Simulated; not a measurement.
`C[Se]CC=S` + `C[SiH](O)Cl` → `C[SiH](Cl)OC=S` + dimethyl selenide  (substitution at a C–C bond)

Program: an electronic-structure code. Geometries: PBE0-D4/def2-TZVP. ΔE: electronic, gas phase. CBS: MP2 limit from def2 TZ/QZ plus the TZ coupled-cluster correction, frozen cores. Functionals use def2-TZVPP. For Se outer-core shells are correlated without core-valence functions, which leaves a few kJ/mol of doubt a bond. Scalar relativity is left out up to krypton. One conformer a species, not always the lowest.

```csv
level,ΔE (kJ/mol)
r2SCAN-D4,19.2
PBE0-D4,21.8
B2PLYP,18.8
HF/def2-TZVPP,8.9
```

Problem. What does CCSD(T)/CBS give? (Best estimate.)

Solution. The calculation gave: +30.2 kJ/mol. The listed levels differ from it by -11.0, -8.4, -11.4, -21.3 kJ/mol.

Largest T1 diagnostic among the species: 0.014.

In def2-TZVPP, CCSD(T) changes the Hartree–Fock value by +16.8 kJ/mol (the triples alone add +1.7 kJ/mol) and MP2 changes it by +23.4 kJ/mol. The D4 term adds +5.6 kJ/mol with B3LYP and +2.8 kJ/mol with PBE0; it sums over pairs of atoms, weighted by their polarisabilities, and B3LYP, whose exchange is more repulsive, gets the larger term.

B3LYP here is the variant with VWN-RPA as its local correlation; programs differ in this.

CCSD(T)/CBS has its own doubt, a few kJ/mol and more with outer-core shells, so smaller differences from it don't rank the levels.

Wall times of runs on species here (9 to 11 atoms): PBE0-D4/def2-TZVPP single point (4 runs), 2.2 to 4.8 s each; CCSD(T)/def2-TZVPP single point (4 runs), 27 s to 5.9 min each. They ran on 2 to 4 threads of Arm Neoverse V1 or Intel Xeon Platinum 8488C (where recorded). Some hosts were shared, and the program was a development build.
